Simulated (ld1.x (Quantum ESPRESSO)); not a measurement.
# BLYP ultrasoft dataset for S, scalar-relativistic all-electron reference.

- Element: sulfur
- Generator: ld1.x (Quantum ESPRESSO) 7.5
- Type: ultrasoft
- Functional: BLYP
- Relativity: scalar-relativistic
- Frozen core: [Ne]
- Valence charge: 6
- Reference configuration: 3s2 3p2 (charge +2)
- Partial waves: 3s (bound): rcut 1.05, rcutus 1.20 bohr; 3s channel at -0.75 Ry: rcut 1.05, rcutus 1.20 bohr; 3p (bound): rcut 1.60, rcutus 1.70 bohr; 3p channel at 3.25 Ry: rcut 1.60, rcutus 1.70 bohr
- Local potential: all-electron potential smoothed inside 1.00 bohr (lloc = -2)
- Core correction: a·sin(br)/r model core, default radius (core density twice the valence density)
- Augmentation charge: PSQ, inside the norm-conserving radii

All-electron outer shells of the reference configuration (BLYP, scalar-relativistic, ld1.x):

```json
{"shell": "3s", "level (eV)": "-39.24", "outermost node (bohr)": "0.60", "outermost maximum (bohr)": "1.35"}
{"shell": "3p", "level (eV)": "-27.84", "outermost node (bohr)": "0.57", "outermost maximum (bohr)": "1.50"}
```

(1) Estimate the cutoffs (Ry, on a coarse ladder) from which the occupation-weighted sum of valence levels, in a spherical-Bessel basis at the reference potential, stays within 10 and 1 mRy of its value at 400 Ry.

(2) What does a ghost test show?

(3) Is the overlap operator S = 1 + Σ q|β⟩⟨β| positive definite (Bessel basis up to 400 Ry)?

(4) Which valence shell sets the plane-wave cutoff?

Answers

(1) 25 Ry and 50 Ry.

(2) Ghost state, extra bound levels that the all-electron valence spectrum of the same l lacks: s at -30.0 eV. A true bound ghost makes a file unfit for plane-wave use.

(3) Yes: its lowest eigenvalue is 0.58 (s channel).

(4) 3s: its level needs 35 Ry to come within 1 mRy, against 25 Ry for 3p.

Its largest configuration-test error is +60 meV (3s0 3p6). 1 of 7 tests not solved or not reliable. Not counted: 3s2 3p1 (solver errors, printed error -38.7 eV).

The run behind this took 1 s of wall time on one thread (processor not recorded).
